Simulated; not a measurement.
Results of a calculation; reference values are marked as such.
Species: Fr XIV. Configuration: [Kr] 4d10 4f14 5s2 5p5 5d7 (not the ground configuration).

Level of theory: non-relativistic Kohn-Sham, PBE, spin-polarised, spherical densities, point nucleus; open shells are filled with parallel spins first (spin-orbit coupling, left out, can overturn this in heavy ions); relativity is left out, which matters for an element this heavy (a radial shooting solver on a logarithmic mesh with Libxc functionals).

Energy parts (eV):
total: -610263.23
kinetic: 610143.82
electron-nucleus: -1433028.43
Hartree: 223236.86
exchange-correlation: -10615.48

Orbitals (lengths in bohr, moments of r in powers of bohr; r(90%) holds 90 % of the orbital's charge):
[
 {"orbital": "1s up", "occ.": "1", "eigenvalue (eV)": "-89627.18", "<r^2>": "0.0004039", "r(90%)": "0.0309", "<r>": "0.01739"},
 {"orbital": "1s down", "occ.": "1", "eigenvalue (eV)": "-89626.97", "<r^2>": "0.0004039", "r(90%)": "0.0309", "<r>": "0.01739"},
 {"orbital": "2s up", "occ.": "1", "eigenvalue (eV)": "-15519.46", "<r^2>": "0.006231", "r(90%)": "0.112", "<r>": "0.07294"},
 {"orbital": "2s down", "occ.": "1", "eigenvalue (eV)": "-15518.71", "<r^2>": "0.006231", "r(90%)": "0.112", "<r>": "0.07294"},
 {"orbital": "2p up", "occ.": "3", "eigenvalue (eV)": "-14990.06", "<r^2>": "0.004583", "r(90%)": "0.0992", "<r>": "0.06155"},
 {"orbital": "2p down", "occ.": "3", "eigenvalue (eV)": "-14989.38", "<r^2>": "0.004583", "r(90%)": "0.0992", "<r>": "0.06155"},
 {"orbital": "3s up", "occ.": "1", "eigenvalue (eV)": "-3979.256", "<r^2>": "0.03791", "r(90%)": "0.266", "<r>": "0.1825"},
 {"orbital": "3s down", "occ.": "1", "eigenvalue (eV)": "-3978.850", "<r^2>": "0.03790", "r(90%)": "0.266", "<r>": "0.1825"},
 {"orbital": "3p up", "occ.": "3", "eigenvalue (eV)": "-3723.829", "<r^2>": "0.03469", "r(90%)": "0.258", "<r>": "0.1733"},
 {"orbital": "3p down", "occ.": "3", "eigenvalue (eV)": "-3723.395", "<r^2>": "0.03469", "r(90%)": "0.258", "<r>": "0.1733"},
 {"orbital": "3d up", "occ.": "5", "eigenvalue (eV)": "-3247.041", "<r^2>": "0.02641", "r(90%)": "0.232", "<r>": "0.1506"},
 {"orbital": "3d down", "occ.": "5", "eigenvalue (eV)": "-3246.449", "<r^2>": "0.02641", "r(90%)": "0.232", "<r>": "0.1506"},
 {"orbital": "4s up", "occ.": "1", "eigenvalue (eV)": "-1115.963", "<r^2>": "0.1741", "r(90%)": "0.561", "<r>": "0.3934"},
 {"orbital": "4s down", "occ.": "1", "eigenvalue (eV)": "-1115.278", "<r^2>": "0.1740", "r(90%)": "0.560", "<r>": "0.3934"},
 {"orbital": "4p up", "occ.": "3", "eigenvalue (eV)": "-1000.785", "<r^2>": "0.1759", "r(90%)": "0.568", "<r>": "0.3941"},
 {"orbital": "4p down", "occ.": "3", "eigenvalue (eV)": "-1000.038", "<r^2>": "0.1758", "r(90%)": "0.567", "<r>": "0.3940"},
 {"orbital": "4d up", "occ.": "5", "eigenvalue (eV)": "-787.0269", "<r^2>": "0.1778", "r(90%)": "0.581", "<r>": "0.3933"},
 {"orbital": "4d down", "occ.": "5", "eigenvalue (eV)": "-786.1465", "<r^2>": "0.1775", "r(90%)": "0.581", "<r>": "0.3931"},
 {"orbital": "4f up", "occ.": "7", "eigenvalue (eV)": "-493.6049", "<r^2>": "0.1761", "r(90%)": "0.602", "<r>": "0.3873"},
 {"orbital": "4f down", "occ.": "7", "eigenvalue (eV)": "-492.6323", "<r^2>": "0.1753", "r(90%)": "0.601", "<r>": "0.3866"},
 {"orbital": "5s up", "occ.": "1", "eigenvalue (eV)": "-386.7577", "<r^2>": "0.7374", "r(90%)": "1.14", "<r>": "0.8142"},
 {"orbital": "5s down", "occ.": "1", "eigenvalue (eV)": "-382.1032", "<r^2>": "0.7367", "r(90%)": "1.14", "<r>": "0.8135"},
 {"orbital": "5p up", "occ.": "3", "eigenvalue (eV)": "-343.0910", "<r^2>": "0.8026", "r(90%)": "1.20", "<r>": "0.8480"},
 {"orbital": "5p down", "occ.": "2", "eigenvalue (eV)": "-338.3933", "<r^2>": "0.8031", "r(90%)": "1.20", "<r>": "0.8480"},
 {"orbital": "5d up", "occ.": "5", "eigenvalue (eV)": "-266.7307", "<r^2>": "0.9756", "r(90%)": "1.33", "<r>": "0.9319"},
 {"orbital": "5d down", "occ.": "2", "eigenvalue (eV)": "-262.1133", "<r^2>": "0.9819", "r(90%)": "1.34", "<r>": "0.9344"}
]

The highest occupied level is 5d down at -262.11 eV. The density falls to 0.001 e/bohr^3 at r = 2.14 bohr. Spin moment in Bohr magnetons: 4. Virial ratio -V/T = 2.00020. The electron density at the nucleus is 4.743e+05 e/bohr^3. The spin density at the nucleus is -3.259 e/bohr^3 (1s -0.666, 2s -0.506, 3s -0.411, 4s 0.521, 5s -2.198). Summed over all electrons, <r^2> = 18.56 bohr^2, which gives a Langevin (diamagnetic) susceptibility term of -14.7 x 10^-6 cm^3/mol.

Timing: the run behind this took 0.18 s of wall time on one thread (processor not recorded).
